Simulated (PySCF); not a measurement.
Basis-set dependence of population analyses: `FC(F)=C(F)BP`

C2H3BF3P.
SMILES with atom numbers: `[F:1][C:2]([F:3])=[C:4]([F:5])[BH:6][PH2:7]` (hydrogens: H8 on B6; H9, H10 on P7)

PBE0 throughout (PySCF), one geometry, spherical d and f functions. Isolated species at its PBE0-D3(BJ)/def2-SVP geometry (one conformer only). The first 7 of 9 kinds of atom are listed.

Mulliken charges (e):

| basis | functions | F1 | C2 | F3 | C4 | F5 | B6 | P7 |
| --- | --- | --- | --- | --- | --- | --- | --- | --- |
| STO-3G | 42 | -0.050 | +0.213 | -0.046 | -0.064 | -0.090 | -0.005 | +0.218 |
| 6-31G | 73 | -0.242 | +0.534 | -0.241 | +0.183 | -0.327 | -0.021 | +0.002 |
| pcSseg-0 | 73 | -0.295 | +0.728 | -0.293 | -0.035 | -0.361 | +0.152 | -0.242 |
| 6-31G* | 108 | -0.240 | +0.602 | -0.235 | +0.208 | -0.326 | -0.055 | -0.118 |
| cc-pVDZ | 117 | -0.097 | +0.322 | -0.089 | +0.072 | -0.193 | -0.061 | -0.067 |
| def2-SVP | 117 | -0.125 | +0.400 | -0.126 | +0.111 | -0.231 | -0.092 | -0.015 |
| aug-cc-pVDZ | 192 | -0.421 | +0.876 | -0.428 | +0.570 | -0.526 | -0.550 | -0.916 |
| 6-311+G(2d,p) | 215 | -0.281 | +0.486 | -0.254 | +0.351 | -0.312 | -0.111 | -0.059 |
| def2-TZVP | 241 | -0.116 | +0.404 | -0.117 | +0.051 | -0.187 | -0.066 | -0.194 |
| cc-pVTZ | 256 | -0.087 | +0.378 | -0.086 | +0.019 | -0.174 | -0.109 | -0.081 |
| IGLO-III | 284 | -0.178 | +0.499 | -0.185 | +0.038 | -0.247 | +0.037 | +0.184 |
| pcSseg-2 | 301 | -0.189 | +0.530 | -0.191 | -0.006 | -0.262 | +0.112 | +0.043 |

IAO charges (e):

```json
{"basis": "STO-3G", "functions": "42", "F1": "-0.065", "C2": "+0.293", "F3": "-0.061", "C4": "-0.087", "F5": "-0.101", "B6": "-0.128", "P7": "+0.216"}
{"basis": "6-31G", "functions": "73", "F1": "-0.191", "C2": "+0.522", "F3": "-0.194", "C4": "+0.055", "F5": "-0.248", "B6": "-0.128", "P7": "+0.074"}
{"basis": "pcSseg-0", "functions": "73", "F1": "-0.184", "C2": "+0.522", "F3": "-0.190", "C4": "+0.044", "F5": "-0.238", "B6": "-0.145", "P7": "+0.061"}
{"basis": "6-31G*", "functions": "108", "F1": "-0.204", "C2": "+0.584", "F3": "-0.207", "C4": "+0.058", "F5": "-0.261", "B6": "-0.132", "P7": "+0.119"}
{"basis": "cc-pVDZ", "functions": "117", "F1": "-0.203", "C2": "+0.580", "F3": "-0.206", "C4": "+0.061", "F5": "-0.262", "B6": "-0.143", "P7": "+0.115"}
{"basis": "def2-SVP", "functions": "117", "F1": "-0.204", "C2": "+0.578", "F3": "-0.207", "C4": "+0.061", "F5": "-0.262", "B6": "-0.143", "P7": "+0.129"}
{"basis": "aug-cc-pVDZ", "functions": "192", "F1": "-0.213", "C2": "+0.592", "F3": "-0.214", "C4": "+0.068", "F5": "-0.275", "B6": "-0.137", "P7": "+0.109"}
{"basis": "6-311+G(2d,p)", "functions": "215", "F1": "-0.213", "C2": "+0.592", "F3": "-0.215", "C4": "+0.067", "F5": "-0.275", "B6": "-0.142", "P7": "+0.129"}
{"basis": "def2-TZVP", "functions": "241", "F1": "-0.214", "C2": "+0.599", "F3": "-0.216", "C4": "+0.068", "F5": "-0.275", "B6": "-0.144", "P7": "+0.130"}
{"basis": "cc-pVTZ", "functions": "256", "F1": "-0.213", "C2": "+0.598", "F3": "-0.214", "C4": "+0.066", "F5": "-0.273", "B6": "-0.142", "P7": "+0.119"}
{"basis": "IGLO-III", "functions": "284", "F1": "-0.214", "C2": "+0.596", "F3": "-0.216", "C4": "+0.068", "F5": "-0.276", "B6": "-0.145", "P7": "+0.133"}
{"basis": "pcSseg-2", "functions": "301", "F1": "-0.214", "C2": "+0.598", "F3": "-0.216", "C4": "+0.067", "F5": "-0.276", "B6": "-0.143", "P7": "+0.129"}
```

Q: Which scheme is steadiest as the basis changes?

A: Largest range over the bases for any column: IAO 0.31 e, Mulliken 1.13 e. IAO charges move least and Mulliken charges most, counted in e. Without the minimal STO-3G basis the ranges are IAO 0.08, Mulliken 1.10 e.

Q: How much do the charges still move between the two largest bases, IGLO-III and pcSseg-2?

A: At most, over all atoms: Mulliken 0.141 e, IAO 0.004 e.

Q: What do the same runs give for the total energy, the frontier levels and the dipole moment?

A: 
```csv
basis,energy (Eh),HOMO (eV),LUMO (eV),μ (D)
STO-3G,-733.7778,-3.64,1.39,1.12
6-31G,-743.0032,-7.32,-2.23,1.40
pcSseg-0,-741.8267,-7.48,-2.44,1.57
6-31G*,-743.1321,-7.12,-1.93,1.23
cc-pVDZ,-743.1858,-7.20,-2.04,1.02
def2-SVP,-742.7517,-7.28,-2.15,1.06
aug-cc-pVDZ,-743.2178,-7.40,-2.25,0.97
"6-311+G(2d,p)",-743.3022,-7.43,-2.28,0.98
def2-TZVP,-743.3452,-7.37,-2.22,0.96
cc-pVTZ,-743.3274,-7.34,-2.17,0.95
IGLO-III,-743.3494,-7.38,-2.23,0.93
pcSseg-2,-743.3481,-7.41,-2.26,1.03
```

The dipole is fixed by the density alone, so its range of 0.64 D shows that the density itself changes with the basis, not only its division among atoms.

Timing: 12 timed runs behind this (inputs of 10 atoms) took 3.8 to 53 s of wall time each (median 19 s), on one thread of Arm Neoverse V1. Of these: PBE0/STO-3G NMR shielding, 3.8 s; PBE0/6-31G NMR shielding, 7.2 s; PBE0/def2-SVP NMR shielding, 11 s; PBE0/6-311+G(2d,p) NMR shielding, 28 s; PBE0/cc-pVTZ NMR shielding, 38 s; PBE0/pcSseg-2 NMR shielding, 53 s. This isn't a like-for-like benchmark. The hosts were shared, so the times are rough.
